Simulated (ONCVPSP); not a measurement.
Building the ONCV potential for americium (PBEsol, scalar-relativistic).

| Quantity | Value |
| --- | --- |
| Element | Am |
| Generator | ONCVPSP 4.0.1 |
| Type | optimised norm-conserving Vanderbilt (ONCV) |
| Functional | PBEsol |
| Relativity | scalar-relativistic |
| Frozen core | [Xe] 4f14 5d10 5f7 |
| Valence charge | 10 |
| Reference configuration | 6s2 6p6 7s2 |
| Partial waves | 6s+7s: rc 2.35 bohr, ncon 4, nbas 8, qcut 6.7 1/bohr, 2 projectors; 6p: rc 2.85 bohr, ncon 4, nbas 8, qcut 5 1/bohr, 2 projectors, debl 1.1 Ha; d scattering state at 0.2 Ha: rc 2.35 bohr, ncon 4, nbas 8, qcut 4.8 1/bohr, local |
| Local potential | the d channel |
| Core correction | Teter function, fcfact 3.25, rcfact 1.3 |

In the d channel the program set the typed energies aside and used 0.050 Ha.

All-electron outer shells of the reference configuration (PBEsol, scalar-relativistic, ld1.x):

```json
{"shell": "6p", "level (eV)": "-22.90", "outermost node (bohr)": "0.83", "outermost maximum (bohr)": "1.52"}
{"shell": "7s", "level (eV)": "-3.91", "outermost node (bohr)": "1.66", "outermost maximum (bohr)": "3.43"}
{"shell": "5f", "level (eV)": "-2.56", "outermost node (bohr)": "0.41", "outermost maximum (bohr)": "0.96"}
```

Results:

```
Cutoffs needed             : 13 Ha and 15 Ha (the cutoffs (Ha) at which the residual kinetic energy of the hardest occupied pseudo-wave falls to 1 and 0.1 mHa per electron)
Ghost test                 : no bound ghost flagged; GHOST(+) flagged for s at 398.4 eV
Largest excitation error   : -61 meV (all-electron minus pseudo) for 6s2 6p6 7s0, out of 4 test configurations
rms error of d²Exc/dni dnj : 9.53 mHa without and 3.64 mHa with the model core
```

Generation and tests took about 7 s on one core of a shared server CPU.
